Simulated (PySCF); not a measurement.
## Spin states and ions at one geometry of [Bi(NCO)2]+

PySCF 2.14.0, RKS TPSS, Bi def2-SVP with ECP60, N def2-SVP, C def2-SVP, O def2-SVP; non-relativistic Hamiltonian with scalar-relativistic core potentials where named; density fitting; no spin-orbit coupling; singlets restricted, open shells unrestricted. The geometry is relaxed for charge +1, singlet, vacuum:

```xyz
7

Bi    0.1960   -1.4448    0.0000
N     0.0052   -0.0385    1.5177
C    -0.0534    0.3935    2.6677
O    -0.1155    0.8516    3.7381
N     0.0052   -0.0385   -1.5177
C    -0.0534    0.3935   -2.6677
O    -0.1155    0.8516   -3.7381
```

Energies count from the relaxed state; an electron taken off or put on is at rest in vacuum. Charges and spins are Mulliken's.

**Question.** Order these states by energy, lowest first.
A. charge 0, doublet, vacuum
B. charge +1, triplet, vacuum
C. charge +1, singlet, vacuum
D. charge +2, doublet, vacuum

**Answer.** A (-7.48 eV), C (0.00 eV), B (2.14 eV), D (14.88 eV).

**Question.** How do charge and spin on the first atom follow?

**Answer.** 
```json
{"state": "charge +1, singlet, vacuum", "spin squared": "0.00", "charge on Bi1 (e)": "1.31", "spin on Bi1 (e)": "0.00", "dipole about the centre of mass (D)": "2.98"}
{"state": "charge +1, triplet, vacuum", "spin squared": "2.01", "charge on Bi1 (e)": "1.02", "spin on Bi1 (e)": "0.84", "dipole about the centre of mass (D)": "0.25"}
{"state": "charge +2, doublet, vacuum", "spin squared": "0.76", "charge on Bi1 (e)": "1.61", "spin on Bi1 (e)": "-0.04", "dipole about the centre of mass (D)": "0.84"}
{"state": "charge 0, doublet, vacuum", "spin squared": "0.75", "charge on Bi1 (e)": "0.78", "spin on Bi1 (e)": "0.84", "dipole about the centre of mass (D)": "4.41"}
```

With an electron taken off (doublet) the charges change, summed by element, by Bi +0.30 e, N +0.17 e, C +0.21 e, O +0.31 e. The vertical ionisation energy is 14.88 eV, against −ε(HOMO) = 12.20 eV of the relaxed state. The level lies 2.7 eV too high, as is usual for semilocal functionals and global hybrids, which keep a self-interaction error.

With an electron put on (doublet) the charges change, summed by element, by Bi -0.53 e, N -0.01 e, C -0.22 e, O -0.24 e. The vertical electron affinity is 7.48 eV, against −ε(LUMO) = 10.07 eV of the relaxed state.

Open shells may have lower solutions than those found. Hard to converge, so the more doubtful: charge +2, doublet, vacuum.

No frequency check is given that shows the relaxed geometry to be a minimum.

Time and hardware: 5 timed runs behind this (inputs of 7 atoms) took 7 to 83 s of wall time each (median 28 s), on 2 threads of Arm Neoverse V1. The hosts were shared with other jobs.
